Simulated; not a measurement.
Values are calculated unless marked as measured or tabulated.
Species: Rf. Configuration: [Rn] 5f13.5 6d2.5 7s2 (fractional occupations, a model configuration). Code: a radial shooting solver on a logarithmic mesh with Libxc functionals. Model: scalar-relativistic Kohn-Sham, r2SCAN, spin-unpolarised, spherical densities, finite nucleus; meta-GGA in the generalised Kohn-Sham scheme; Fermi nuclear charge, rms radius 5.95 fm (estimated from 0.836 A^(1/3) + 0.57 fm).

Local quantities along the radius. ELF = 1/(1 + alpha^2) is the electron localisation function; alpha = (tau - tau_W)/tau_unif compares the Pauli kinetic energy density with that of the uniform gas; 4 pi r^2 rho is in e/bohr. tau is taken from the large components.

r (bohr)	ELF	alpha	4 pi r^2 rho
0.00107	1.000	0.02000	46.82
0.001256	0.999	0.02252	55.55
0.001473	0.999	0.02569	65.43
0.001715	0.999	0.02951	75.84
0.002013	0.999	0.03469	87.74
0.002362	0.998	0.04158	100.4
0.002772	0.997	0.05091	113.3
0.003253	0.996	0.06389	126.0
0.003817	0.993	0.08244	137.6
0.004444	0.988	0.1080	146.9
0.005215	0.978	0.1483	154.0
0.00612	0.957	0.2107	157.4
0.007182	0.913	0.3090	156.9
0.008428	0.823	0.4633	152.7
0.009811	0.683	0.6812	146.4
0.01151	0.509	0.9830	139.5
0.01351	0.379	1.281	135.3
0.01586	0.335	1.410	137.3
0.01861	0.381	1.275	147.5
0.02166	0.495	1.009	164.5
0.02542	0.635	0.7577	186.3
0.02983	0.728	0.6111	205.0
0.03501	0.749	0.5789	212.7
0.04108	0.687	0.6743	205.5
0.04782	0.545	0.9128	188.6
0.05612	0.388	1.256	171.9
0.06586	0.355	1.348	169.3
0.07729	0.474	1.053	184.5
0.0907	0.636	0.7558	204.4
0.1064	0.699	0.6555	207.8
0.1239	0.624	0.7757	186.9
0.1454	0.422	1.171	154.0
0.1706	0.326	1.436	137.1
0.2002	0.471	1.060	146.1
0.235	0.663	0.7129	159.0
0.2736	0.708	0.6414	148.6
0.321	0.592	0.8300	112.6
0.3767	0.353	1.354	76.10
0.4421	0.306	1.505	59.75
0.5188	0.517	0.9661	59.38
0.604	0.641	0.7490	58.54
0.7088	0.606	0.8063	50.07
0.8318	0.511	0.9783	38.07
0.9761	0.460	1.084	27.85
1.145	0.478	1.044	20.30
1.333	0.503	0.9935	14.56
1.565	0.468	1.067	9.551
1.836	0.359	1.337	5.854
2.155	0.256	1.704	3.573
2.529	0.245	1.758	2.343
2.968	0.325	1.442	1.643
3.455	0.407	1.208	1.152
4.054	0.400	1.225	0.7161
4.758	0.279	1.609	0.3798
5.583	0.120	2.704	0.1668
6.552	0.030	5.639	0.05993
7.628	0.006	13.30	0.01879
8.951	0.001	37.30	0.004564
10.5	0.000	114.3	0.0009127

On this mesh the ELF has minima near r = 0.016, 0.066, 0.17, 0.44, 2.5 bohr, which separate the shells, and maxima near 0.035 (0.75), 0.11 (0.70), 0.27 (0.71), 0.60 (0.64), 1.3 (0.50), 3.5 (0.41).

Time and hardware: the calculation behind this took 0.24 s of wall time on one thread of Arm Neoverse N1. The host was shared, so the time is rough.
